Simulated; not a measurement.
Values are calculated unless marked as measured or tabulated.
Fr3+, configuration [Xe] 4f14 5d10 6p(up 2.5, down 2.5) 6s(up 1, down 0) (fractional occupations, a model configuration). Level of theory: scalar-relativistic Kohn-Sham, BLYP, spin-polarised, spherical densities, point nucleus (a radial shooting solver on a logarithmic mesh with Libxc functionals).

Normalised radial functions P(r) = r R(r), r in bohr:

| r | 6p up |
|---|---|
| 0.001889 | 0.0044 |
| 0.00254 | 0.0071 |
| 0.003415 | 0.0114 |
| 0.004592 | 0.0181 |
| 0.006173 | 0.0283 |
| 0.0083 | 0.0433 |
| 0.01116 | 0.0641 |
| 0.01512 | 0.0915 |
| 0.02033 | 0.1205 |
| 0.02734 | 0.1422 |
| 0.03675 | 0.1390 |
| 0.04941 | 0.0895 |
| 0.06644 | -0.0154 |
| 0.08932 | -0.1424 |
| 0.1201 | -0.2008 |
| 0.1615 | -0.0939 |
| 0.2171 | 0.1455 |
| 0.2919 | 0.2864 |
| 0.3924 | 0.1050 |
| 0.5276 | -0.2776 |
| 0.7093 | -0.4293 |
| 0.9536 | -0.0925 |
| 1.282 | 0.4804 |
| 1.724 | 0.8170 |
| 2.318 | 0.7163 |
| 3.116 | 0.3827 |
| 4.189 | 0.1212 |
| 5.632 | 0.0196 |

6p up: eigenvalue -37.737 eV, 4 radial nodes at r = 0.0641, 0.183, 0.427, 1.00 bohr, <r> = 2.06 bohr, 90 % of the charge inside 2.94 bohr.

Cost: the calculation behind this took 0.43 s of wall time on one thread (processor not recorded).
